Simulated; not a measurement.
Results at the PBE0-D4/def2-TZVP geometry: HOMO energy (B3LYP/def2-TZVPP) -7.56 eV; HOMO energy (PBE0/def2-TZVPP) -7.79 eV; HOMO energy (PBE/def2-TZVPP) -6.38 eV.

Each molecule was computed in one conformer, which needn't be the lowest.

**Question.** Which molecule gave them?
A. `C=COC[SiH3]`
B. `CC[SiH]1CO1`
C. `C=C(C)O[SiH3]`
D. `OC/C=C/[SiH3]`

**Answer.** D. The others give `C=COC[SiH3]`: -6.62, -6.84, -5.65; `CC[SiH]1CO1`: -7.12, -7.33, -6.07; `C=C(C)O[SiH3]`: -6.45, -6.66, -5.52.

B3LYP here is the variant with VWN-RPA as its local correlation; programs differ in this.

Wall times of runs on species here: PBE0-D4/def2-TZVP vibrational analysis (4 runs), 2.5 to 3.1 min each. They ran on 4 threads of various Arm Neoverse and Intel Xeon processors. Shared hosts; development build.
